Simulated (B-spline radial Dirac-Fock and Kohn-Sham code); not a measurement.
## Photoemission from Ts at 4750 eV, detector at θ = 30°, φ = 0°

System: neutral tennessine, configuration 1s2 2s2 2p6 3s2 3p6 3d10 4s2 4p6 4d10 4f14 5s2 5p6 5d10 5f14 6s2 6p6 6d10 7s2 7p5 (predicted ground configuration). Calculated with a radial B-spline solver, using Dirac-Hartree-Slater photoionisation with a Latter tail; cross sections with all multipoles, angular parameters from the dipole term and its interference with E2. Thresholds are orbital energies of the model. For linearly polarised light dσ/dΩ = σ/(4π) [1 + β P₂(cos θ) + (δ + γ cos²θ) sin θ cos φ], with θ from the polarisation vector and φ the angle between the beam and the projection of the electron momentum on the plane normal to the polarisation. The dipole factor is 1 + βP₂ and the non-dipole term is the rest of the bracket. Open shells are filled statistically over j.

| subshell | threshold (eV) | σ (kb) | β | γ | δ | dipole factor | non-dipole term | dσ/dΩ (kb/sr) |
| --- | --- | --- | --- | --- | --- | --- | --- | --- |
| 4s | 3621.2 | 6.10 | 0.32 | 1.22 | 0.032 | 1.200 | +0.474 | 0.812 |
| 4p1/2 | 3371.8 | 3.93 | 0.57 | 1.84 | 0.011 | 1.354 | +0.694 | 0.640 |
| 4p3/2 | 2368.2 | 29.5 | 0.97 | 0.38 | 0.005 | 1.605 | +0.146 | 4.11 |
| 4d3/2 | 1965.0 | 40.2 | 0.91 | -0.06 | 0.015 | 1.571 | -0.014 | 4.98 |
| 4d5/2 | 1811.0 | 55.9 | 1.30 | -0.07 | 0.014 | 1.814 | -0.019 | 7.98 |
| 4f5/2 | 1282.8 | 39.3 | 1.09 | 0.35 | 0.125 | 1.678 | +0.196 | 5.86 |
| 4f7/2 | 1236.5 | 47.6 | 1.07 | 0.40 | 0.127 | 1.671 | +0.215 | 7.14 |
| 5s | 999.2 | 2.35 | 0.67 | 1.22 | 0.004 | 1.418 | +0.461 | 0.351 |
| 5p1/2 | 882.1 | 1.89 | 1.28 | 1.29 | -0.096 | 1.801 | +0.435 | 0.336 |
| 5p3/2 | 583.6 | 9.34 | 1.22 | 0.20 | -0.019 | 1.763 | +0.067 | 1.36 |
| 5d3/2 | 408.6 | 10.4 | 1.15 | -0.05 | 0.022 | 1.720 | -0.006 | 1.42 |
| 5d5/2 | 367.6 | 14.2 | 1.45 | 0.01 | 0.017 | 1.904 | +0.012 | 2.16 |
| 5f5/2 | 156.8 | 7.59 | 1.16 | 0.49 | 0.118 | 1.728 | +0.243 | 1.19 |
| 5f7/2 | 147.3 | 9.14 | 1.13 | 0.54 | 0.119 | 1.707 | +0.263 | 1.43 |
| 6s | 213.8 | 0.670 | 0.73 | 1.15 | -0.001 | 1.459 | +0.431 | 0.101 |
| 6p1/2 | 167.7 | 0.522 | 1.39 | 1.07 | -0.090 | 1.866 | +0.355 | 0.0922 |
| 6p3/2 | 96.38 | 2.14 | 1.27 | 0.17 | -0.021 | 1.794 | +0.052 | 0.314 |
| 6d3/2 | 39.89 | 1.75 | 1.20 | -0.03 | 0.024 | 1.748 | -0.001 | 0.243 |
| 6d5/2 | 33.14 | 2.26 | 1.47 | 0.03 | 0.018 | 1.918 | +0.021 | 0.348 |
| 7s | 27.54 | 0.122 | 0.75 | 1.14 | -0.002 | 1.469 | +0.425 | 0.0184 |
| 7p1/2 | 15.50 | 0.0634 | 1.40 | 1.02 | -0.088 | 1.878 | +0.340 | 0.0112 |
| 7p3/2 | 6.77 | 0.173 | 1.28 | 0.16 | -0.021 | 1.799 | +0.050 | 0.0255 |
